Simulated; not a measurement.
Reactions of C$_{2}$H$_{5}$BO, SMILES `CBC=O`.

Program: an electronic-structure code. Geometries: PBE0-D4/def2-TZVP. ΔE: electronic, gas phase. CCSD(T)/CBS adds triple-zeta CCSD(T) − MP2 to the extrapolated MP2 energy (def2 sets, frozen cores). This one scheme is used for every species. Functionals use def2-TZVPP. Triplets are unrestricted, without spin–orbit coupling. Each species was taken in one conformer, which may not be the lowest.

```tsv
reaction	PBE0-D4 (kcal/mol)	PBE-D4 (kcal/mol)	CCSD(T)/CBS(def2) (kcal/mol)
`CBC=O` + `O[SiH3]` → `O=CBO[SiH3]` + CH₄	-32.8	-32.3	-34.6
`CBC=O` → `BC=O` + `[CH2]` (triplet)	116.9	117.6	117.0
`CBC=O` → `BC(=C)O`	6.2	6.6	5.5
`CBC=O` + `SBS` → `CSBS` + `BC=O`	15.0	13.2	14.7
`CBC=O` + `CC(C)(C)O` → `CB(O)C=O` + `CC(C)C`	-51.8	-51.1	-52.0
`CBC=O` → `B/C=C/O`	-2.1	-1.6	-1.1
`CBC=O` + CH₃OH → `COBC=O` + CH₄	-34.5	-34.5	-36.2
`CBC=O` + `[OH][Al]([SH])[CH2]F` → `O=CBF` + `C[CH2][Al]([OH])[SH]`	-44.7	-42.7	-47.6
`CBC=O` + `C[SiH2]C` → `CBC[SiH2]C` + `C=O`	-5.5	-4.6	-5.9
`CBC=O` → `BC1CO1`	23.9	25.0	25.9
```

Largest T1 diagnostic: 0.021, for `BC=O`.

Wall-clock times of runs on species here: PBE0-D4/def2-TZVP vibrational analysis (19 runs), 1.7 s to 6.5 min each. They ran on 2 to 4 threads of various AMD EPYC, Arm Neoverse and Intel Xeon processors (where recorded), plus one NVIDIA H100 GPU for one of the runs. Some shared hosts and GPUs; development build.
